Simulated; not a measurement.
Task: Coulomb parameter of the 5d shell of the iridium ion Ir2+ in the model configuration [Xe] 4f14 5d5.5 6s1.5, as a second difference U = [E(n + 0.5) + E(n - 0.5) - 2 E(n)] / (0.5)^2 with all orbitals relaxed. "Bare": the charge of the atom changes with n. "Screened": the 6s shell takes up the change at fixed total charge, which measures U(5d,5d) + U(6s,6s) - 2 U(5d,6s). Method: Dirac Kohn-Sham, PBEsol, spin-unpolarised, spherical densities, finite nucleus; open shells are shared between the two j in proportion to 2j + 1; Fermi nuclear charge, rms radius 5.4032 fm; computed with a radial shooting solver on a logarithmic mesh with Libxc functionals. Estimate both.

Result: U(bare) = 12.324 eV, U(screened by 6s) = 1.201 eV.

Run times: 5 timed runs behind this took 0.27 to 0.29 s of wall time each (median 0.28 s), on one thread (processor not recorded).
